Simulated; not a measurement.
A set of 12 reactions (redistribution), with CCSD(T)/CBS values in kJ/mol:

```csv
reaction,ΔE
`O[SiH2]O[SiH](Cl)Cl` + `CC(=S)[O][GeH3]` → `Cl[SiH](Cl)[O][GeH3]` + `CC(=S)O[SiH2]O`,8.3
`C[S][SnH2][Cl]` + `[F][Ge][Br]` → `[Cl][SnH2][Br]` + `C[S][Ge][F]`,-8.5
`C#CBF` + `O[SiH](F)[SiH3]` → `C#CBO` + `F[SiH](F)[SiH3]`,-40.8
`[CH3][Sn][NH2]` + `CB(F)[SiH3]` → `[NH2][Sn][F]` + `CB(C)[SiH3]`,0.2
`CO[Si](N)(F)F` + `[OH][Al]([F])[O][SiH3]` → `CO[Si](O)(F)F` + `[NH2][Al]([F])[O][SiH3]`,-1.8
`C[SiH](O)O[SiH](O)O` + `O[SiH2]N[SiH](O)F` → `O[SiH2]N[SiH](O)O` + `C[Si@H](O)O[Si@@H](O)F`,-4.4
`O[SiH](P)S` + `CO[SiH3]` → `CO[SiH](O)S` + `[SiH3]P`,-22.5
`[CH3][GeH]([OH])[Cl]` + `N[SiH](F)[SeH]` → `[CH3][GeH]([OH])[SeH]` + `N[SiH](F)Cl`,-26.7
`O[SiH2][SiH](O)[SiH3]` + `N[SiH](F)Cl` → `O[SiH]([SiH3])Cl` + `N[SiH](F)[SiH2]O`,6.9
`C[O][GeH]` + `[NH2][GeH]([F])[Cl]` → `C[O][Ge][Cl]` + `[NH2][GeH2][F]`,-72.6
`C[Te]C=N` + `C[Te][SiH2]O` → `C[Te][Te]C` + `N=C[SiH2]O`,-47.7
`O[SiH2]O[SiH](Cl)Cl` + `F[Si]([SiH3])(Cl)Cl` → `O[SiH2][Si](F)(Cl)Cl` + `[SiH3]O[SiH](Cl)Cl`,36.8
```

Calculated with an electronic-structure code (gas phase, PBE0-D4/def2-TZVP geometries, no zero-point term in ΔE). CCSD(T)/CBS is the MP2 limit (def2-TZVPP, def2-QZVPP) plus CCSD(T) − MP2 in def2-TZVPP, frozen cores. This one scheme is used for every species. Functionals use def2-TZVPP. B3LYP here is the variant with VWN-RPA as its local correlation; programs differ in this. Elements past krypton have def2 core potentials. For Br, Ge, Se, Sn, Te outer-core shells are correlated without core-valence functions, which leaves a few kJ/mol of doubt a bond. Scalar relativity is left out up to krypton. One conformer a species, not always the lowest.

Give the mean, mean absolute and largest difference (level minus CCSD(T)/CBS, kJ/mol) for: PBE-D4, r2SCAN-D4, B3LYP-D4, B2PLYP, PBE, B3LYP, MP2/def2-TZVPP, SCS-MP2/def2-TZVPP, CCSD(T)/def2-TZVPP, MP2/def2-QZVPP, SCS-MP2/def2-QZVPP, HF/CBS(def2), MP2/CBS(def2), CCSD/CBS(def2). (An estimate is asked.)

The program gave:
```tsv
level	mean	mean absolute	largest
PBE-D4	0.4	2.6	11.8
r2SCAN-D4	0.2	2.3	10.3
B3LYP-D4	-0.3	1.7	-3.4
B2PLYP	0.3	1.3	4.5
PBE	0.4	2.4	12.1
B3LYP	-0.4	1.8	-3.8
MP2/def2-TZVPP	1.8	2.5	9.5
SCS-MP2/def2-TZVPP	1.5	2.5	6.9
CCSD(T)/def2-TZVPP	2.0	2.8	10.7
MP2/def2-QZVPP	0.5	1.3	4.7
SCS-MP2/def2-QZVPP	0.3	1.3	-2.9
HF/CBS(def2)	0.4	4.4	9.3
MP2/CBS(def2)	-0.2	1.6	-4.8
CCSD/CBS(def2)	0.0	0.8	-1.6
```

The largest T1 diagnostic in the set is 0.017, for `[NH2][Sn][F]` (customary mark 0.02).

CCSD(T)/CBS is a level of theory with its own doubt, and the functionals carry their triple-zeta basis error, so these figures describe this set and don't rank the functionals.

Wall-clock times of runs on species here (3 to 15 atoms): PBE-D4/def2-TZVPP single point (46 runs), 0.85 to 15 s each on 2 to 4 threads, plus one NVIDIA H100 GPU for 6 of the runs; B3LYP-D4/def2-TZVPP single point (46 runs), 1.1 to 24 s each on 2 to 4 threads, plus one NVIDIA H100 GPU for 6 of the runs; MP2/def2-QZVPP single point (44 runs), 3.5 to 69 s each on 2 to 4 threads, plus one NVIDIA H100 GPU for 7 of the runs; PBE0-D4/def2-TZVP vibrational analysis (36 runs), 14 s to 5.9 min each on 2 to 4 threads, plus one NVIDIA H100 GPU for one of the runs. They ran on various AMD EPYC, Arm Neoverse and Intel Xeon processors (where recorded). Some hosts and some GPUs were shared, and the program was a development build.
